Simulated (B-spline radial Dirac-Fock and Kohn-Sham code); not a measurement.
Elastic scattering of 493 eV positrons by atomic darmstadtium

Model: relativistic (Dirac) partial waves in the static field of the Dirac-Fock atom, without polarisation or absorption potentials. Program: an atomic code on a B-spline grid.

The run's input, task.json:

```json
{"items": [{
  "Z": 110,
  "q": 0,
  "cfg": [[1, 0, 2], [2, 0, 2], [2, 1, 6], [3, 0, 2], [3, 1, 6], [3, 2, 10], [4, 0, 2], [4, 1, 6], [4, 2, 10], [4, 3, 14], [5, 0, 2], [5, 1, 6], [5, 2, 10], [5, 3, 14], [6, 0, 2], [6, 1, 6], [6, 2, 9], [7, 0, 1]],
  "A": 282,
  "rrms": 6.0522,
  "do": "elastic",
  "energies": [[493.0, 1]],
  "theta": [0, 1, 2, 3, 5, 7, 10, 15, 20, 25, 30, 40, 50, 60, 70, 80, 90, 100, 110, 120, 130, 140, 150, 160, 170, 180]
}]}
```

Run with: `python xray2_run.py task.json out`

| θ (°) | dσ/dΩ (Å²/sr) |
| --- | --- |
| 0 | 27.7 |
| 1 | 27.3 |
| 2 | 26.2 |
| 3 | 24.5 |
| 5 | 19.9 |
| 7 | 14.8 |
| 10 | 8.59 |
| 15 | 3.14 |
| 20 | 1.35 |
| 25 | 0.749 |
| 30 | 0.486 |
| 40 | 0.246 |
| 50 | 0.143 |
| 60 | 0.0924 |
| 70 | 0.0645 |
| 80 | 0.0478 |
| 90 | 0.0371 |
| 100 | 0.0299 |
| 110 | 0.0250 |
| 120 | 0.0215 |
| 130 | 0.0191 |
| 140 | 0.0173 |
| 150 | 0.0161 |
| 160 | 0.0152 |
| 170 | 0.0148 |
| 180 | 0.0146 |

The total elastic cross section is 3.61 Å², the first transport cross section 0.529 Å² and the second, weighted with (3/2) sin²θ, 0.925 Å². The mean deflection is ⟨1 − cos θ⟩ = 0.146, and 4.0 % of the collisions scatter beyond 90°.

Phase shifts modulo π (rad) for κ = −1 to −5: -1.320, -0.103, 0.803, 1.460, -1.211.

Values without a named source are computed, but for edge energies of neutral atoms, which are taken from tables.
